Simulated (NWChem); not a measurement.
```json
[
 {"": "A", "SMILES": "[F][Ge]([F])([F])[F]", "formula": "GeF4", "geometry optimised at": "PBE0/def2-SVP"},
 {"": "B", "SMILES": "[F][Ti]([F])([F])[F]", "formula": "TiF4", "geometry optimised at": "PBE0/def2-SVP"},
 {"": "C", "SMILES": "[F][Sn]([F])([F])[F]", "formula": "SnF4", "geometry optimised at": "PBE0/def2-SVP"},
 {"": "D", "SMILES": "F[Se](F)(F)F", "formula": "SeF4", "geometry optimised at": "PBE0/def2-SVP"}
]
```

Q: Rank by vertical ionisation energy (ΔSCF), lowest first, as NWChem gives it at CAM-B3LYP/def2-SVP; def2 core potentials past Kr.

A: D (12.89 eV), C (14.98 eV), B (15.23 eV), A (15.54 eV)
